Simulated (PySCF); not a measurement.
Work out the structure from these simulated measurements.

Elements present: C, Cl and H. Monoisotopic mass: 171.9613 u.

| Quantity | Value |
| --- | --- |
| 13C NMR | chemical shifts (computed TMS as zero) by class: 153.5 (1 C), 143.8 (1 C), 117.4 (1 C), 28.1 (1 C), 14.8 (1 C) ppm [GIAO PBE0/pcSseg-1] |
| Rotational structure | rotational constants A, B, C: 1.791, 0.782, 0.741 GHz [GFN2-xTB] |
| Dipole | 2.48 D [PBE0/def2-SVPD] |
| NMR, other nuclei | isotropic shieldings of nuclei other than C and H, by class: 420 (3 Cl) ppm [GIAO PBE0/pcSseg-1] |
| UV, first state | lowest singlet excitation: 5.82 eV (213 nm, f = 0.081) [TDDFT PBE0/def2-SVPD] |
| Polarisability | 103.0 au [PBE0/def2-SVPD] |
| Triplet | lowest triplet excitation (Tamm–Dancoff): 3.89 eV [TDA PBE0/def2-SVPD] |
| 1H NMR | chemical shifts (computed TMS as zero) by class: 6.58 (1 H), 6.04 (1 H), 2.75 (2 H), 1.14 (3 H) ppm [GIAO PBE0/pcSseg-1] |

Gas-phase values; electronic properties from PySCF, density fitting. Levels stand in brackets. One conformer (not necessarily the lowest) at the GFN2-xTB geometry, without solvent, vibrations or thermal averaging. Each NMR value is the plain mean over a class of atoms that symmetry, rotation or inversion makes alike.

Question: Which formula fits the mass and the elements?

Answer: C5H7Cl3 (calculated 171.9613). No other formula that holds each of these elements comes within 0.0003 u with a fitting electron parity and a possible valence count.

Question: Give a SMILES that accounts for the data.

Answer: Numbering: `[CH3:1][CH2:2]/[CH:3]=[CH:4]\[C:5]([Cl:6])([Cl:7])[Cl:8]`. Its formula, C5H7Cl3, gives 1 degree of unsaturation: 0 rings and 1 π bond in the structure found. 5 carbons fall into 5 classes; from least to most shielded: alkene CH carbon [C3] (153.5 ppm), alkene CH carbon [C4] (143.8 ppm), CCl3 carbon [C5] (117.4 ppm), allylic carbon [C2] (28.1 ppm), methyl carbon [C1] (14.8 ppm). Hydrogen classes from least to most shielded: 1 H on an alkene CH carbon, C4 (6.58 ppm), 1 H on an alkene CH carbon, C3 (6.04 ppm), 2 H on an allylic carbon, C2 (2.75 ppm, a mean of values up to 1.4 ppm apart in this geometry), 3 H on a methyl carbon, C1 (1.14 ppm). The other shieldings belong to: 420 ppm, chlorine of a CCl3 group [Cl6/Cl7/Cl8]. The optimised geometry has point group C1 and is an asymmetric top. Structure: `CC/C=C\C(Cl)(Cl)Cl`. Computed isomers that give other values at the same levels: `C=C(C)CC(Cl)(Cl)Cl` (13C chemical shifts (computed TMS as zero) by class: 148.5 (1 C), 128.4 (1 C), 122.9 (1 C), 67.3 (1 C), 26.8 (1 C) ppm); `ClC(Cl)(Cl)C1CCC1` (13C chemical shifts (computed TMS as zero) by class: 127.9 (1 C), 55.1 (1 C), 25.7 (2 C), 13.3 (1 C) ppm). The assignments are read from this structure; whether some other isomer fits the data as well wasn't checked. NMR values of atoms bound to several Cl lack the spin–orbit term that these neighbours bring.

Shape of the structure used: `[CH3:1][CH2:2]/[CH:3]=[CH:4]\[C:5]([Cl:6])([Cl:7])[Cl:8]`: C1–C2–C3–C4 122°, C3–C4–C5–Cl6 -60°.

Wall-clock times with 15 atoms in the input: TDDFT PBE0/def2-SVPD, 44 s; PBE0/pcSseg-1 NMR shielding (3 runs), 29 to 57 s each. They ran on one thread of Arm Neoverse N1 or Arm Neoverse V1. The times give a sense of scale, and aren't a controlled comparison. The hosts were shared with other jobs.
